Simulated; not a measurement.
All-electron atom: Br XXVIII in [He] 2s2 2p3 3d1 (not the ground configuration). All-electron calculation, Dirac Kohn-Sham, revPBE, spin-unpolarised, spherical densities, point nucleus; open shells fill j = l - 1/2 first. Program: a radial shooting solver on a logarithmic mesh with Libxc functionals.

Unscreened Slater integrals over Kohn-Sham orbitals (hartree). Large and small components are both included. Empty in this configuration: 3s1/2.

\begin{tabular}{lr}
integral & value \\ \hline
F0(3d3/2,3d3/2) & 2.5161 \\
F2(3d3/2,3d3/2) & 1.3110 \\
F0(3d3/2,2p3/2) & 3.1553 \\
F2(3d3/2,2p3/2) & 1.0166 \\
G1(3d3/2,2p3/2) & 0.96852 \\
G3(3d3/2,2p3/2) & 0.56101 \\
F0(3d3/2,2p1/2) & 3.1619 \\
G1(3d3/2,2p1/2) & 0.94551 \\
F0(3d3/2,2s1/2) & 3.1070 \\
G2(3d3/2,2s1/2) & 0.90805 \\
F0(3d3/2,3s1/2) & 2.2356 \\
G2(3d3/2,3s1/2) & 0.81414 \\
F0(2p3/2,2p3/2) & 5.7992 \\
F2(2p3/2,2p3/2) & 2.7748 \\
F0(2p3/2,2p1/2) & 5.8646 \\
G2(2p3/2,2p1/2) & 2.7652 \\
F0(2p3/2,2s1/2) & 5.3123 \\
G1(2p3/2,2s1/2) & 2.9938 \\
F0(2p3/2,3s1/2) & 2.7160 \\
G1(2p3/2,3s1/2) & 0.28408 \\
F0(2p1/2,2p1/2) & 5.9329 \\
F0(2p1/2,2s1/2) & 5.3599 \\
G1(2p1/2,2s1/2) & 2.9716 \\
F0(2p1/2,3s1/2) & 2.7259 \\
G1(2p1/2,3s1/2) & 0.28593 \\
F0(2s1/2,2s1/2) & 5.0048 \\
F0(2s1/2,3s1/2) & 2.6550 \\
G0(2s1/2,3s1/2) & 0.23023 \\
F0(3s1/2,3s1/2) & 2.0765 \\
\end{tabular}

The calculation behind this took 0.07 s (wall time) on one thread (processor not recorded).
